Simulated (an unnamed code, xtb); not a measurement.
Ranking isomers of C4H5ClF2O2

5 gas-phase structures of C4H5ClF2O2, from a drawn sample of its isomers (lower ones may exist). Each was relaxed with GFN2-xTB; where two conformers were screened, the lower at r2SCAN-D4/def2-SVP is listed:

A. `O=COCCC(F)(F)Cl`, a singlet
B. `C=C(Cl)OC(F)(F)CO`, a singlet
C. `C=C(Cl)OC(F)(F)OC`, a singlet
D. `CO/C=C(/Cl)OC(F)F`, a singlet
E. `CO[C@]1(C(F)(F)Cl)CO1`, a singlet

Question: Estimate their order in r2SCAN-D4/def2-SVP energy at these geometries, lowest first.

Answer: Calculated order at r2SCAN-D4/def2-SVP: A (0.000), C (1.066), B (1.231), D (1.621), E (1.849) eV.

Energies above the lowest of each column, in eV; the last columns are at B3LYP/def2-SVP geometries and were run for some of them only (a dash: not run or not comparable):

```csv
structure,GFN2-xTB,HF/STO-3G,r2SCAN-D4/def2-SVP,B3LYP/def2-SVP,CCSD(T)/def2-SVP + ΔMP2/def2-TZVPP
A,0.000,0.000,0.000,0.000,0.000
C,0.127,0.803,1.066,0.974,1.021
B,0.752,1.250,1.231,1.169,1.070
D,0.644,1.134,1.621,–,–
E,1.025,0.912,1.849,–,–
```

Every level run on A puts it lowest or level with the lowest. Some further structures that were screened fall inside this span and aren't listed. Flexible structures stand in one conformer each, not always the lowest. Frequencies (GFN2-xTB) were run for A, B, C alone. The ΔMP2 step shifts differences by up to 0.136 eV, which makes them less sure. ΔMP2 is the change of the MP2 energy from the smaller to the larger basis.

Over these structures GFN2-xTB departs from r2SCAN-D4/def2-SVP by 0.323 eV on average once a common shift is removed. The r2SCAN-D4/def2-SVP energy: about 2.3 s on a shared host (unnamed code).

Hardware used for the timed runs behind this: 4 threads of Arm Neoverse V1. The machines were shared, and the unnamed code was a development build.
